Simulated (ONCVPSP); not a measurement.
# Plane-wave convergence, ONCV potential for Pu (Z = 94)

| Quantity | Value |
| --- | --- |
| Element | Pu |
| Generator | ONCVPSP 4.0.1 |
| Type | optimised norm-conserving Vanderbilt (ONCV) |
| Functional | PBEsol |
| Relativity | fully relativistic |
| Frozen core | [Xe] 4f14 5d10 |
| Valence charge | 16 |
| Reference configuration | 5f6 6s2 6p6 7s0.5 (charge +1.5) |
| Partial waves | 6s+7s: rc 2.60 bohr, ncon 4, nbas 7, qcut 3.8 1/bohr, 2 projectors; 6p: rc 1.75 bohr, ncon 3, nbas 8, qcut 5 1/bohr, 2 projectors, debl 0.9 Ha; d scattering state at 0.31 Ha: rc 2.40 bohr, ncon 3, nbas 8, qcut 4.4 1/bohr, 2 projectors, debl 3.7 Ha; 5f: rc 2.12 bohr, ncon 3, nbas 8, qcut 9.9 1/bohr, 2 projectors, debl 3.2 Ha |
| Local potential | polynomial inside 1.20 bohr (lpopt 3, dvloc0 2 Ha) |
| Core correction | polynomial model core, fcfact 0.45 |

Open shells are filled in proportion to 2j + 1.

In the p channel the program set the typed energies aside and used -1.092, 0.250 Ha (j = l + 1/2; the other j can differ). In the d channel the program set the typed energies aside and used 0.050, 3.750 Ha (j = l + 1/2; the other j can differ).

For each optimised wave give the share of its norm inside rc, the residual kinetic energy above qcut (Ha) and the cutoffs (Ha) for errors of 10, 1, 0.1 and 0.01 mHa per electron.

```tsv
wave	norm inside rc	residual KE	10 mHa	1 mHa	0.1 mHa	0.01 mHa
6s	0.984	6.8e-05	2.4	3.8	7.1	17.7
7s	0.170	3.7e-04	2.4	6.0	13.5	24.7
6p j=3/2	0.479	7.8e-04	8.5	12.1	61.4	101.4
p projector 2 j=3/2	0.120	6.1e-04	8.1	11.7	28.9	97.1
6p j=1/2	0.659	1.1e-03	6.4	13.3	71.5	not reached
p projector 2 j=1/2	0.118	9.6e-04	5.7	12.4	29.3	73.1
d projector 1 j=5/2	0.152	6.9e-06	3.4	4.7	5.8	8.6
d projector 2 j=5/2	0.126	2.8e-03	7.5	11.7	50.7	74.2
d projector 1 j=3/2	0.434	5.7e-06	3.9	5.3	6.6	7.8
d projector 2 j=3/2	0.133	2.0e-03	7.3	11.1	49.0	73.9
5f j=7/2	0.857	3.1e-09	27.2	32.4	36.7	40.6
f projector 2 j=7/2	0.140	3.8e-08	28.4	34.1	38.7	42.4
5f j=5/2	0.875	3.2e-09	27.5	32.7	36.9	40.7
f projector 2 j=5/2	0.142	4.3e-08	28.6	34.3	38.9	42.5
```

The occupied waves need 33 Ha and 71 Ha for 1 and 0.1 mHa. Note: ghosts flagged at negative energy: s at -32.7 eV; GHOST(+) flagged for p3/2 at 69.8 eV, p1/2 at 112.3 eV, d5/2 at 160.4 eV, d3/2 at 164.1 eV. A true bound ghost makes a file unfit for plane-wave use.

Time and hardware: the ONCVPSP run behind this took 8.5 s of wall time on one thread (processor not recorded).
